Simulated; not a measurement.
Am II, configuration [Rn] 5f7 7s1 (the NIST ground configuration).

Calculated with a radial shooting solver on a logarithmic mesh with Libxc functionals: Dirac Kohn-Sham, SOGGA, spin-unpolarised, spherical densities, finite nucleus; open shells are shared between the two j in proportion to 2j + 1; Fermi nuclear charge, rms radius 5.9048 fm.

Energy parts (hartree):
part                       energy
total                 -30487.7341
kinetic                37944.8716
electron-nucleus      -79239.8607
Hartree                11307.1262
exchange-correlation    -499.8713

Orbitals (lengths in bohr, moments of r in powers of bohr; <r^-3> diverges for s and p1/2; r(90%) holds 90 % of the orbital's charge):
orbital  occ.  eigenvalue (hartree)  r(90%)  <r^-3>       <r^4>      <r>  small-component weight
1s1/2       2             -4595.274  0.0242       -   1.654e-07  0.01302                1.37e-01
2s1/2       2             -869.0330  0.0854       -  0.00002206  0.05381                3.25e-02
2p1/2       2             -840.0672  0.0737       -  0.00001245  0.04334                3.28e-02
2p3/2       4             -674.9958  0.0878   39720  0.00002484  0.05398                2.73e-02
3s1/2       2             -221.7616   0.207       -   0.0007831   0.1403                1.12e-02
3p1/2       2             -208.3091   0.199       -   0.0006585   0.1314                1.12e-02
3p3/2       4             -169.9572   0.226    9990    0.001088   0.1505                9.60e-03
3d3/2       4             -148.4595   0.201    1784   0.0006826   0.1295                9.50e-03
3d5/2       6             -140.8161   0.209    1347   0.0007866   0.1351                9.10e-03
4s1/2       2             -57.66850   0.435       -     0.01563   0.3040                4.13e-03
4p1/2       2             -51.49700   0.437       -     0.01575   0.3015                4.03e-03
4p3/2       4             -41.33312   0.489    2683     0.02476   0.3389                3.41e-03
4d3/2       4             -31.46402   0.495   452.9     0.02547   0.3342                3.20e-03
4d5/2       6             -29.61382   0.510   332.3     0.02880   0.3452                3.05e-03
4f5/2       6             -16.61893   0.512   83.71     0.02901   0.3314                2.71e-03
4f7/2       8             -16.12346   0.519   78.01     0.03077   0.3367                2.65e-03
5s1/2       2             -13.11020   0.885       -      0.2708   0.6270                1.37e-03
5p1/2       2             -10.64484   0.924       -      0.3198   0.6494                1.27e-03
5p3/2       4              -8.14148    1.04   657.6      0.5090   0.7292                1.05e-03
5d3/2       4              -4.51396    1.18   93.02      0.8361   0.8092                8.50e-04
5d5/2       6              -4.14131    1.22   67.10      0.9614   0.8374                8.01e-04
5f5/2       3              -0.34177    2.17   7.677       12.04    1.322                3.68e-04
5f7/2       4              -0.29909    2.28   6.858       15.14    1.376                3.46e-04
6s1/2       2              -2.08400    1.98       -       6.751    1.390                3.28e-04
6p1/2       2              -1.36967    2.25       -       11.17    1.557                2.60e-04
6p3/2       4              -0.97946    2.64   96.13       21.15    1.817                1.89e-04
7s1/2       1              -0.32721    5.39       -       361.0    3.720                4.36e-05

The highest occupied level is 5f7/2 at -8.139 eV. Summed over all electrons, <r^2> = 72.97 bohr^2, which gives a Langevin (diamagnetic) susceptibility term of -57.8 x 10^-6 cm^3/mol. For comparison, the ionisation energy in NIST's Atomic Spectra Database is 11.7 eV (semi-empirical). In exact Kohn-Sham theory the highest level is minus the ionisation energy, but local and semilocal functionals leave it too shallow, through self-interaction and a potential that decays too fast; potentials with the right tail come closer. The density falls to 0.001 e/bohr^3 at r = 4.54 bohr.

Beside tabulated values, note that spin-unpolarised runs miss the spin-polarisation part of the exchange energy of open shells.

Cost: the run behind this took 0.2 s on one thread (processor not recorded).
